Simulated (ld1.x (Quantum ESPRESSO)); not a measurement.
# Pseudopotential generation for Re (Z = 75): TM semilocal, BLYP, scalar-relativistic.

rhenium (Re), norm-conserving Troullier–Martins (semilocal form), made with ld1.x (Quantum ESPRESSO) 7.5 (BLYP, scalar-relativistic). Core [Kr] 4d10 4f14, reference 5s2 5p6 5d5 6s1 6p0 (charge +1). Waves: 5s (bound): rc 1.20 bohr; 5d (bound): rc 1.55 bohr; 5f channel at -0.05 Ry: rc 1.45 bohr; 5p (bound): rc 1.10 bohr. Local part: the p channel. Core correction: a·sin(br)/r model core, default radius (core density twice the valence density).

Occupied shells without a wave of their own: 6s. They enter only through the test configuration that unscreens the potential, and ld1.x also counts them in the model core charge.

(1) Estimate the cutoffs (Ry, on a coarse ladder) from which the occupation-weighted sum of valence levels, in a spherical-Bessel basis at the reference potential, stays within 10 and 1 mRy of its value at 400 Ry.

(2) Which valence shell sets the plane-wave cutoff?

(3) Tests: 5s2 5p6 5d5 6s2 6p0; 5s2 5p6 5d5 6s0 6p0; 5s2 5p6 5d4 6s0 6p0; 5s2 5p6 5d4 6s2 6p1; 5s2 5p6 5d5.5 6s1.5 6p0; 5s2 5p6 5d5 6s0 6p1; 5s2 5p6 5d5 6s0 6p2. Which has the largest error in its energy relative to the reference configuration, and how large is it?

Answers

(1) 120 Ry and 200 Ry.

(2) 5s: its level needs 160 Ry to come within 1 mRy, against 120 Ry for 5p.

(3) 5s2 5p6 5d4 6s0 6p0, with -506 meV (all-electron minus pseudo) on +43.46 eV.

ld1.x takes every shell without a wave as core, so the model core holds the 6s electrons as well and exchange and correlation see them twice. This cancels in the reference configuration, but the file is broken for other ones, and its errors say nothing about a proper core correction.

Cost: the run behind this took 2 s of wall time on one thread (processor not recorded).
